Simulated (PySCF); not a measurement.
Someone meant to run CASSCF(6,5)/STO-3G (PySCF) on CH7BO2Si (SMILES CB(O)O[SiH3]), singlet, geometry from GFN2-xTB.

PySCF was given this input:
```python
from pyscf import gto, scf, mcscf
import numpy

mol = gto.M(
    atom='''
B     0.21295360    0.21776234    0.88999972
C     0.07898448   -0.51600578    2.30654091
H    -0.26834390   -1.53872232    2.20094397
H    -0.62793711    0.00731161    2.94792738
H     1.03073698   -0.53916303    2.83391477
O     0.72975638    1.46988850    0.77261570
H     1.01194484    1.88712355    1.58555830
O    -0.19384112   -0.39770393   -0.22181052
Si   -0.39802497   -0.37093592   -1.82303512
H     0.05487703    0.87210738   -2.44847272
H    -1.83995472   -0.55217654   -1.99747860
H     0.38502934   -1.51363152   -2.29558677
''',
    basis='sto-3g',
    verbose=4,
)

mf = scf.RHF(mol)
mf.kernel()
mc = mcscf.CASSCF(mf, 5, 6)
mc.fix_spin_(ss=0.0)
mc.max_cycle_macro = 1
mc.kernel()
occ = numpy.linalg.eigvalsh(mc.fcisolver.make_rdm1(mc.ci, mc.ncas, mc.nelecas))[::-1]
ss = mc.fcisolver.spin_square(mc.ci, mc.ncas, mc.nelecas)[0]
print('natural occupations', occ.round(4), ' <S^2>', round(ss, 4))
```

Output, abridged:

```
******** <class 'pyscf.mcscf.mc1step.CASSCF'> ********
CAS (3e+3e, 5o), ncore = 21, nvir = 10
max_cycle_macro = 1
max_cycle_micro = 4
conv_tol = 1e-07
conv_tol_grad = None
orbital rotation max_stepsize = 0.02
orbital rotation threshold for CI restart = 0.01
augmented hessian ah_max_cycle = 30
augmented hessian ah_conv_tol = 1e-12
augmented hessian ah_linear dependence = 1e-14
augmented hessian ah_level shift = 1e-08
augmented hessian ah_start_tol = 2.5
augmented hessian ah_start_cycle = 3
augmented hessian ah_grad_trust_region = 3
kf_trust_region = 3
kf_interval = 4
ci_response_space = 4
ci_grad_trust_region = 3
with_dep4 0
natorb = False
canonicalization = True
sorting_mo_energy = False
ao2mo_level = 2
internal_rotation = False
******** <class 'pyscf.fci.addons.SpinPenaltyFCISolver'> ********
max. cycles = 50
conv_tol = 1e-08
davidson only = True
linear dependence = 1e-12
level shift = 0.001
max iter space = 12
nroots = 1
pspace_size = 400
spin = None
CASCI E = -499.289127559137  S^2 = 0.0000000
Set conv_tol_grad to 0.000316228
macro iter   1 ( 12 JK    3 micro), CASSCF E = -499.291645431553  dE = -2.51787242e-03  S^2 = 0.0000000
               |grad[o]|=0.012  |grad[c]|=0.00797  |ddm|=0.0523  |maxRot[o]|= 0.12
1-step CASSCF not converged,   1 macro ( 12 JK   3 micro) steps
CASSCF canonicalization
Density matrix diagonal elements [1.99925287 1.99104024 1.99867675 0.00897186 0.00205828]
CASSCF energy = -499.291645431553
CASCI E = -499.291645431553  E(CI) = -7.67642233066704  S^2 = 0.0000000
natural occupations [1.9998 1.9982 1.9913 0.0087 0.002 ]  <S^2> 0.0
```

Question: Find the mistake and give the fix.

Answer: max_cycle_macro is too small. The run doesn't converge: `1-step CASSCF not converged,   1 macro ( 12 JK   3 micro) steps`. Mend: leave the default.
```diff
 mc.fix_spin_(ss=0.0)
-mc.max_cycle_macro = 1
 mc.kernel()
```
The mended run converges to -499.31891 Eh.
